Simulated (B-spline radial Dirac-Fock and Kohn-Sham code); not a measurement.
# Scattering functions of Md⁶⁰⁺

System: mendelevium as Md⁶⁰⁺, configuration 1s2 2s2 2p6 3s2 3p6 3d10 4s2 4p6 4d5.

Method: Dirac-Fock densities. Computed with a radial atomic solver. f₀ is the Fourier transform of the spherical electron density, S the Waller-Hartree incoherent function, and s = sin θ/λ.

```
s (Å⁻¹)      f₀       S
      0  41.000   0.000
   0.09  40.916   0.075
    0.1  40.896   0.092
   0.12  40.850   0.132
   0.15  40.766   0.206
   0.18  40.664   0.296
   0.21  40.544   0.401
   0.25  40.356   0.565
    0.3  40.079   0.806
   0.35  39.754   1.085
   0.42  39.226   1.534
    0.5  38.525   2.122
    0.6  37.515   2.951
   0.71  36.261   3.953
   0.85  34.499   5.315
   1.01  32.339   6.922
    1.2  29.704   8.815
   1.43  26.605  10.999
    1.7  23.324  13.367
   2.03  20.027  15.976
   2.42  17.115  18.671
   2.88  14.659  21.318
   3.43  12.419  23.842
```

f₀ starts at the number of electrons, 41, and has fallen to half at s ≈ 1.98 Å⁻¹. The sum of ⟨r²⟩ over the electrons is 1.416 bohr².
